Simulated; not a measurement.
Reactions of C$_{3}$H$_{6}$O$_{2}$Si (`COC#CO[SiH3]`).

Computed with an electronic-structure code on PBE0-D4/def2-TZVP structures; ΔE is electronic, products minus reactants. CCSD(T)/CBS adds triple-zeta CCSD(T) − MP2 to the extrapolated MP2 energy (def2 sets, frozen cores). This one scheme is used for every species, atoms too. DFT in def2-TZVPP. No spin–orbit coupling; open shells (•) take unrestricted orbitals. Spin–orbit coupling would lower the free atoms: a little for C, O, Si. One conformer a species, not always the lowest.

```json
{"reaction": "`COC#CO[SiH3]` → 3 C• + 6 H• + 2 O• + Si•", "CCSD(T)/CBS(def2) (kJ/mol)": "4617"}
{"reaction": "`COC#CO[SiH3]` + NH₃ → `COC#CN` + silanol", "CCSD(T)/CBS(def2) (kJ/mol)": "-43"}
{"reaction": "`COC#CO[SiH3]` → `C=C1C[SiH](O)O1`", "CCSD(T)/CBS(def2) (kJ/mol)": "-422"}
{"reaction": "`COC#CO[SiH3]` + CH₄ → `CC#COC` + silanol", "CCSD(T)/CBS(def2) (kJ/mol)": "?"}
{"reaction": "`COC#CO[SiH3]` + H₂ → `C#CO[SiH3]` + CH₃OH", "CCSD(T)/CBS(def2) (kJ/mol)": "-128"}
```

Problem. Fill in the missing values. (Estimate.)

Solution. The program gave: `COC#CO[SiH3]` + CH₄ → `CC#COC` + silanol: -85.5 kJ/mol.

Largest T1 diagnostic: 0.013, for `C#CO[SiH3]`.

Wall-clock times of runs on species here (2 to 12 atoms): PBE0-D4/def2-TZVPP single point (10 runs), 0.05 to 3.8 s each; CCSD(T)/def2-TZVPP single point (10 runs), 0.1 s to 5.4 min each. They ran on 2 to 4 threads of various AMD EPYC and Arm Neoverse processors (where recorded). Some hosts were shared, so the times are rough. The program was a development build.
